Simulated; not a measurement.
Basis sets compared for InH2(NCO) (CH₂InNO). Charge 0, multiplicity 1. Geometry PBE0-D4/def2-SVP. The program on 4 threads of Arm Neoverse V1 on a shared host; times are rough, and most runs start from earlier orbitals.

Cartesian coordinates in Å:
```
In -1.0368 -0.9163 -0.2285
H -0.8460 -2.3408 0.6990
H -2.1778 -0.3480 -1.3688
N 0.4599 0.4378 0.1106
C 1.3603 1.2059 0.3007
O 2.2403 1.9614 0.4869
```

In the def2 sets In takes a core potential, while STO-3G treats all electrons; there is no spin–orbit coupling.

STO-3G and 6-31G are all-electron sets without relativity, so their totals don't compare with the def2 sets.

Binding counts from free atoms (In doublet, H doublet, N quartet, C triplet, O triplet) in the same basis, without a counterpoise term.

```json
{"level": "HF/STO-3G", "functions": "44", "energy (Eh)": "-5849.0236", "HOMO (eV)": "-6.93", "LUMO (eV)": "5.13", "binding per atom (eV)": "2.68", "wall time": "0.25 s"}
{"level": "HF/def2-TZVP", "functions": "155", "energy (Eh)": "-357.6399", "HOMO (eV)": "-11.00", "LUMO (eV)": "0.25", "binding per atom (eV)": "2.36", "wall time": "0.7 s"}
{"level": "PBE-D4/def2-SVP", "functions": "78", "energy (Eh)": "-359.1083", "HOMO (eV)": "-6.29", "LUMO (eV)": "-2.76", "binding per atom (eV)": "3.93", "wall time": "0.55 s"}
{"level": "PBE-D4/def2-TZVP", "functions": "155", "energy (Eh)": "-359.3151", "HOMO (eV)": "-6.45", "LUMO (eV)": "-2.85", "binding per atom (eV)": "3.90", "wall time": "1 s"}
{"level": "r2SCAN-D4/def2-TZVP", "functions": "155", "energy (Eh)": "-359.4810", "HOMO (eV)": "-6.72", "LUMO (eV)": "-2.56", "binding per atom (eV)": "3.75", "wall time": "2 s"}
{"level": "PBE0-D4/def2-SVP", "functions": "78", "energy (Eh)": "-359.1026", "HOMO (eV)": "-7.66", "LUMO (eV)": "-2.07", "binding per atom (eV)": "3.75", "wall time": "0.8 s"}
{"level": "PBE0-D4/def2-TZVP", "functions": "155", "energy (Eh)": "-359.3077", "HOMO (eV)": "-7.78", "LUMO (eV)": "-2.14", "binding per atom (eV)": "3.74", "wall time": "1.4 s"}
```

(1) Estimate the rows for PBE-D4/def2-TZVPD, r2SCAN-D4/def2-TZVPD, PBE0-D4/def2-TZVPD.

## Answers

(1) 
```
               level  functions  energy (Eh)  HOMO (eV)  LUMO (eV)  binding per atom (eV)  wall time
   PBE-D4/def2-TZVPD        188    -359.3162      -6.49      -2.88                   3.90      1.5 s
r2SCAN-D4/def2-TZVPD        188    -359.4818      -6.75      -2.57                   3.75      2.6 s
  PBE0-D4/def2-TZVPD        188    -359.3085      -7.81      -2.17                   3.74      1.8 s
```
